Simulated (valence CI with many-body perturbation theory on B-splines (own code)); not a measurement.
# Rn37+: what each term of the Hamiltonian does

Computed by configuration interaction combined with many-body perturbation theory (CI+MBPT): three valence electrons over a frozen Dirac-Fock core [Kr] 4d10, radial functions for each j: 8 s, 8 p, 9 d, 9 f, 6 g, 3 h, 2 i, with the one-electron correlation potential Σ1 (screened to all orders), the two-electron term Σ2, the three-electron term Σ3, Breit, model QED; selected single and double excitations, second order for the rest, scaled by the run's own slope (own B-spline code, finite nucleus).

No measured spectrum was set against this ion. As an estimate, large intervals hold to a few tenths of a per cent, small ones and those within an open d or f shell to about a per cent. Core correlation moves these levels by up to 7500 cm⁻¹, and in measured spectra 5 to 20 % of such shifts remained as error; rates that hang on mixing are uncertain with them. The list stops below the first excitations out of the core. Only levels of the ground parity were solved; by the run's estimate the other parity begins above the list, which can be wrong where configurations are misplaced.

Each rung adds one term. CI alone is the Dirac-Coulomb CI over the frozen core; QED comes last and gives the full result, which names the levels. Energies are above (4f5/2^3) J=9/2 on the same rung, in cm⁻¹.

Levels are named by their leading jj configuration (3d3/2^4 stands for four electrons in 3d with j = 3/2), which in mixed levels can hold well under half, so a name can repeat and another be missing. Letters in brackets count levels of one name in rising energy.

```csv
Level,CI alone,+ Σ1,+ Σ2,+ Σ3,+ Breit,Full
(4f5/2^3) J=3/2,51599,51718,47848,48335,49816,49824
(4f5/2^2 4f7/2) J=11/2 [a],65203,66070,67363,67474,64423,64704
(4f5/2^3) J=5/2,81250,81514,77364,77599,78872,78913
(4f5/2^2 4f7/2) J=9/2 [a],95331,96213,96262,95980,93511,93776
(4f5/2^2 4f7/2) J=13/2,105347,106478,107233,107356,102419,102767
(4f5/2^2 4f7/2) J=5/2 [a],112653,113601,111329,111467,110126,110404
(4f5/2^2 4f7/2) J=3/2 [a],112724,113690,111637,112734,111596,111879
(4f5/2^2 4f7/2) J=7/2 [a],115443,116416,115415,115117,112886,113170
(4f5/2^2 4f7/2) J=15/2,132764,133970,133547,133640,127578,127932
(4f5/2^2 4f7/2) J=7/2 [b],135433,136505,133453,133677,132149,132456
(4f5/2^2 4f7/2) J=11/2 [b],155808,156992,153883,154608,150757,151086
(4f5/2^2 4f7/2) J=1/2,154467,155533,151029,152197,150989,151276
(4f5/2^2 4f7/2) J=3/2 [b],156306,157379,152306,153049,151915,152207
(4f5/2^2 4f7/2) J=5/2 [b],157916,158917,153836,154486,153822,154085
(4f5/2^2 4f7/2) J=9/2 [b],162401,163813,161111,161277,157646,158048
(4f5/2 4f7/2^2) J=13/2 [a],161149,162771,163740,163774,158014,158515
(4f5/2 4f7/2^2) J=9/2 [a],183726,185458,184776,184594,179781,180310
(4f5/2 4f7/2^2) J=15/2,189086,190907,190556,190809,183337,183893
(4f5/2 4f7/2^2) J=7/2 [a],186721,188560,188539,188263,183880,184440
```

Question: How does the ionisation energy move along the ladder, and which term matters most?

Answer: CI alone 1566.6, + Σ1 1570.5, + Σ2 1577.4, + Σ3 1577.5, + Breit 1577.1, + QED 1577.2 eV. The largest step is Σ2, 7.0 eV. NIST lists 1590 ± 70 eV (theoretical).

The run behind this took 80 s (wall time) on one thread of Intel Xeon at 2.3 GHz. The host was shared with other jobs.
